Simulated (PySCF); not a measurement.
cis-azobenzene, C₁₂H₁₀N₂.
SMILES: `C1=CC=C(/N=N\C2=CC=CC=C2)C=C1`

Torsions of this conformer, `[cH:1]1[cH:2][cH:3][c:4](/[N:5]=[N:6]\[c:7]2[cH:8][cH:9][cH:10][cH:11][cH:12]2)[cH:13][cH:14]1`: C3–C4–N5–N6 -137°, N5–N6–C7–C8 -137°.

The closed-shell ground state was solved at several levels (PySCF, density fitting, gas phase, non-relativistic). One conformer (not necessarily the lowest) at the PBE0-D3(BJ)/def2-SVP geometry, without solvent, vibrations or thermal averaging.

```
         level  basis functions  HOMO (eV)  LUMO (eV)  gap (eV)  dipole (D)
B3LYP/pcSseg-1              288      -6.00      -2.28      3.72        3.35
 PBE0/pcSseg-1              288      -6.25      -2.11      4.14        3.41
PBE0/def2-SVPD              360      -6.22      -2.13      4.09        3.24
```

(1) What might B3LYP/pcJ-1 (478 basis functions) give for the same quantities?

(2) How far do the dipole and the HOMO energy spread over the levels?

Results:

(1) HOMO -5.99 eV, LUMO -2.27 eV, gap 3.72 eV, dipole 3.39 D.

(2) The dipole runs from 3.24 to 3.41 D (mean 3.35 D) and the HOMO from -6.25 to -5.99 eV.

Wall time of the runs with 24 atoms in the input: B3LYP/pcSseg-1 NMR shielding, 48 s; PBE0/pcSseg-1 NMR shielding, 58 s; TDDFT PBE0/def2-SVPD, 95 s; B3LYP/pcJ-1 indirect spin-spin coupling, 2.4 min. They ran on 2 threads of Intel Xeon Platinum 8488C. This isn't a like-for-like benchmark. The hosts were shared with other jobs, which can slow a run.
